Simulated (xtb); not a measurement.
xtb input:

```bash
xtb mol.xyz --gfn 2 --sp --chrg 1 --uhf 0
```
mol.xyz:
```
1

Na     0.00000000     0.00000000     0.00000000
```

Predict the final energy.

0.19549 Eh (GFN2-xTB).
